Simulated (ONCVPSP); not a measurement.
# magnesium ONCV: all-electron and pseudo phase curves

| Property | Result |
| --- | --- |
| Element | magnesium (Mg) |
| Generator | ONCVPSP 4.0.1 |
| Type | optimised norm-conserving Vanderbilt (ONCV) |
| Functional | Wu-Cohen |
| Relativity | scalar-relativistic |
| Frozen core | [He] 2s2 |
| Valence charge | 8 |
| Reference configuration | 2p6 3s2 |
| Partial waves | 3s: rc 2.35 bohr, ncon 4, nbas 9, qcut 2.8 1/bohr, 3 projectors, debl 1.1 Ha; 2p: rc 0.60 bohr, ncon 3, nbas 7, qcut 12 1/bohr, 2 projectors, debl 2.5 Ha; d scattering state at 0.12 Ha: rc 2.25 bohr, ncon 4, nbas 8, qcut 4.9 1/bohr, 2 projectors, debl 3.3 Ha |
| Local potential | polynomial inside 0.50 bohr (lpopt 4, dvloc0 2 Ha) |
| Core correction | Teter function, fcfact 4.75, rcfact 1.4 |

The phase is arctan(r·R′/R) of the radial function R(r), unwrapped; energies in Ha, scanned from -3 to 5 Ha. A pole is an energy at which the radial function vanishes at the test radius. The pseudo phase is shifted by a multiple of π to meet the all-electron one at the reference energy, and phase errors are pseudo minus all-electron; the curves can meet again beyond the range given. Levels narrower than the energy grid can be missing from the lists of poles. n/a: not evaluated, since a narrow level or a reset projector energy made the automatic matching unsafe.

```tsv
channel	radius (bohr)	reference energy (Ha)	poles, all-electron	poles, pseudo	unbroken range about the reference energy with phases within 0.05 rad	phase error 1 Ha above the reference energy (rad)
s	2.38	-0.17	1.06	1.06	n/a	n/a
p	0.61	-1.71	none	none	the whole range	-0.000
d	2.28	0.12	1.77	1.78	the whole range	+0.004
```

Note: ghosts flagged at negative energy: d at -1173.7 eV; GHOST(+) flagged for s at 27.1 eV. A true bound ghost makes a file unfit for plane-wave use.

Phases in the d channel:

```csv
E (Ha),all-electron,pseudo
-2.98,1.362,1.362
-2.54,1.342,1.343
-2.10,1.317,1.318
-1.66,1.283,1.283
-1.22,1.231,1.232
-0.78,1.147,1.147
-0.34,0.978,0.979
0.10,0.516,0.516
0.54,-0.618,-0.616
0.98,-1.238,-1.235
1.42,-1.463,-1.459
1.86,-1.596,-1.591
2.30,-1.729,-1.722
2.74,-1.989,-1.978
3.18,-3.233,-3.225
3.62,-4.298,-4.297
4.06,-4.513,-4.508
4.50,-4.603,-4.595
4.94,-4.658,-4.646
```

Run time: the ONCVPSP run behind this needed 5.8 s on one thread (processor not recorded).
